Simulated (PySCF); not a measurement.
BFO, charge -1, doublet, geometry from GFN2-xTB (a state made from the parent by changing its charge; the spin is typed, not shown lowest); PBE0/6-31G, SS(V)PE(tetrahydrofuran) run with PySCF.

The PySCF input:
```python
from pyscf import gto, scf, dft, solvent

mol = gto.Mole()
mol.atom = '''
    F    -1.24856462    0.23413480    0.12949213
    B     0.20328311   -0.48862953   -0.31186701
    O     1.27758326    0.04199181    0.04923824
'''
mol.basis = '6-31g'
mol.charge = -1
mol.spin = 1
mol.verbose = 4
mol.build()

mf = dft.UKS(mol)
mf.xc = 'pbe0'
mf = mf.PCM()
mf.with_solvent.method = 'SS(V)PE'
mf.with_solvent.eps = 7.4257
mf.kernel()
```

The log (banner, timings and long lists left out):

```
PySCF version 2.14.0

[INPUT] verbose = 4
[INPUT] num. atoms = 3
[INPUT] num. electrons = 23
[INPUT] charge = -1
[INPUT] spin (= nelec alpha-beta = 2S) = 1
[INPUT] symmetry False subgroup None
[INPUT] Mole.unit = angstrom
[INPUT] Symbol           X                Y                Z      unit          X                Y                Z       unit  Magmom
[INPUT]  1 F     -1.248564620000   0.234134800000   0.129492130000 AA   -2.359445180622   0.442450648230   0.244704660987 Bohr   0.0
[INPUT]  2 B      0.203283110000  -0.488629530000  -0.311867010000 AA    0.384149403650  -0.923375988075  -0.589343236187 Bohr   0.0
[INPUT]  3 O      1.277583260000   0.041991810000   0.049238240000 AA    2.414282462729   0.079353020375   0.093046788456 Bohr   0.0

nuclear repulsion = 46.113639153935
number of shells = 15
number of NR pGTOs = 66
number of NR cGTOs = 27
basis = 6-31g
ecp = {}

******** <class 'pyscf.solvent._attach_solvent.PCMUKS'> ********
method = PCMUKS
initial guess = minao
damping factor = 0
level_shift factor = 0
DIIS = <class 'pyscf.scf.diis.CDIIS'>
diis_start_cycle = 1
diis_space = 8
diis_damp = 0
SCF conv_tol = 1e-09
SCF conv_tol_grad = None
SCF max_cycles = 50
direct_scf = True
direct_scf_tol = 1e-13
number electrons alpha = 12  beta = 11
XC library pyscf.dft.libxc version 7.1.2
    S. Lehtola, C. Steigemann, M. J. T. Oliveira, and M. A. L. Marques,  SoftwareX 7, 1–5 (2018)
XC functionals = pbe0
    C. Adamo and V. Barone,  J. Chem. Phys. 110, 6158 (1999)
    M. Ernzerhof and G. E. Scuseria,  J. Chem. Phys. 110, 5029 (1999)
radial grids:
    Treutler-Ahlrichs [JCP 102, 346 (1995); DOI:10.1063/1.469408] (M4) radial grids

becke partition: Becke, JCP 88, 2547 (1988); DOI:10.1063/1.454033
pruning grids: <function nwchem_prune>
grids dens level: 3
symmetrized grids: False
atomic radii adjust function: <function treutler_atomic_radii_adjust>
small_rho_cutoff = 0
******** <class 'pyscf.solvent.pcm.PCM'> (In testing) ********

WARN: PCM is an experimental feature. It is still in testing.
Features and APIs may be changed in the future.

lebedev_order = 29 (302 grids per sphere)
eps = 7.4257
frozen = False
Set gradient conv threshold to 3.16228e-05
tot grids = 42392
PCM E_diel = -0.000166462963804325
Solvent Energy = -0.000166462963804325
init E= -199.65556925913

PCM E_diel = -0.100765688769701
Solvent Energy = -0.100765688769701
cycle= 1 E= -199.574382814895  delta_E= 0.0812  |g|= 0.738  |ddm|= 1.35
PCM E_diel = -0.109671061257225
Solvent Energy = -0.109671061257225
cycle= 2 E= -198.976011106261  delta_E= 0.598  |g|= 1.39  |ddm|= 1.28
PCM E_diel = -0.0922905845744072
Solvent Energy = -0.0922905845744072
cycle= 3 E= -199.770415003276  delta_E= -0.794  |g|= 0.178  |ddm|= 0.934
PCM E_diel = -0.0904469998193348
Solvent Energy = -0.0904469998193348
cycle= 4 E= -199.781116544186  delta_E= -0.0107  |g|= 0.0744  |ddm|= 0.169
PCM E_diel = -0.0902997529891982
Solvent Energy = -0.0902997529891982
cycle= 5 E= -199.783041110541  delta_E= -0.00192  |g|= 0.00913  |ddm|= 0.0598
PCM E_diel = -0.0903791749314899
Solvent Energy = -0.0903791749314899
cycle= 6 E= -199.783098607561  delta_E= -5.75e-05  |g|= 0.00162  |ddm|= 0.0128
PCM E_diel = -0.090396020621105
Solvent Energy = -0.090396020621105
cycle= 7 E= -199.783102988467  delta_E= -4.38e-06  |g|= 0.000582  |ddm|= 0.00411
PCM E_diel = -0.0903998067729622
Solvent Energy = -0.0903998067729622
cycle= 8 E= -199.783103844805  delta_E= -8.56e-07  |g|= 0.000132  |ddm|= 0.00197
PCM E_diel = -0.0904008542847387
Solvent Energy = -0.0904008542847387
cycle= 9 E= -199.783103894001  delta_E= -4.92e-08  |g|= 3.19e-05  |ddm|= 0.000561
PCM E_diel = -0.090401084824145
Solvent Energy = -0.090401084824145
cycle= 10 E= -199.783103894716  delta_E= -7.15e-10  |g|= 2.6e-06  |ddm|= 4.72e-05
PCM E_diel = -0.0904010544018446
Solvent Energy = -0.0904010544018446
Extra cycle  E= -199.78310389473  delta_E= -1.42e-11  |g|= 1.61e-06  |ddm|= 7.18e-06
converged SCF energy = -199.78310389473  <S^2> = 0.75471763  2S+1 = 2.0047121
```
